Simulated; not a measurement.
InMe2(OH) (C₂H₇InO), 11 atoms. Hardware: 2 threads of Intel Xeon Platinum 8488C on a shared host.

In the def2 sets In takes a core potential; there is no spin–orbit coupling. Correlated methods freeze 7 core orbitals; core or outer-core shells of In are correlated, in sets that lack core-valence functions.

(1) How many basis functions does each of these runs have, and roughly what does it cost? PBE0-D4/def2-TZVP, charge 0 singlet, energy, from earlier orbitals; B3LYP-D4/def2-TZVP, charge 0 singlet, energy, from earlier orbitals; PBE0-D4/def2-SVP, charge 0 singlet, energy with a search over starts; PBE-QIDH/def2-TZVP, charge 0 singlet, energy, from earlier orbitals; revPBE-D4/def2-TZVP, charge 0 singlet, energy, from earlier orbitals; PBE-D4/def2-SVP, charge 0 singlet, energy, from earlier orbitals; r2SCAN-D4/def2-TZVP, charge 0 singlet, energy, from earlier orbitals; PBE-D4/def2-TZVP, charge 0 singlet, energy and forces, from earlier orbitals; MP2/def2-TZVP, charge 0 singlet, energy, from earlier orbitals; PBE-D4/def2-SVP, charge 0 singlet, relaxation, 7 steps; CCSD(T)/def2-SVP, charge 0 singlet, energy, from earlier orbitals; PBE0-D4/def2-SVP, charge 0 singlet, energy, from earlier orbitals.

Answers

(1) Other jobs shared the machine, so times can vary by a factor of up to 3. A dash marks memory too small to be measured apart from the calling script's.

```
                                                                         run  functions  fitting or Cholesky vectors  wall time  peak host memory (GiB)
            PBE-D4/def2-SVP, charge 0 singlet, energy, from earlier orbitals        103                         1181      1.1 s                       –
           PBE0-D4/def2-SVP, charge 0 singlet, energy, from earlier orbitals        103                         1232      1.9 s                       –
        revPBE-D4/def2-TZVP, charge 0 singlet, energy, from earlier orbitals        185                         1207      2.3 s                       –
        PBE0-D4/def2-SVP, charge 0 singlet, energy with a search over starts        103                         1232      2.9 s                       –
PBE-D4/def2-TZVP, charge 0 singlet, energy and forces, from earlier orbitals        185                         1207      3.5 s                       –
          PBE0-D4/def2-TZVP, charge 0 singlet, energy, from earlier orbitals        185                         1300      3.6 s                       –
        r2SCAN-D4/def2-TZVP, charge 0 singlet, energy, from earlier orbitals        185                         1207      3.9 s                       –
         B3LYP-D4/def2-TZVP, charge 0 singlet, energy, from earlier orbitals        185                         1284      4.1 s                       –
              MP2/def2-TZVP, charge 0 singlet, energy, from earlier orbitals        185                         1435      4.1 s                       –
         PBE-QIDH/def2-TZVP, charge 0 singlet, energy, from earlier orbitals        185                         1435        6 s                       –
           CCSD(T)/def2-SVP, charge 0 singlet, energy, from earlier orbitals        103                         1128       11 s                       –
                      PBE-D4/def2-SVP, charge 0 singlet, relaxation, 7 steps        103                         1181       15 s                       –
```
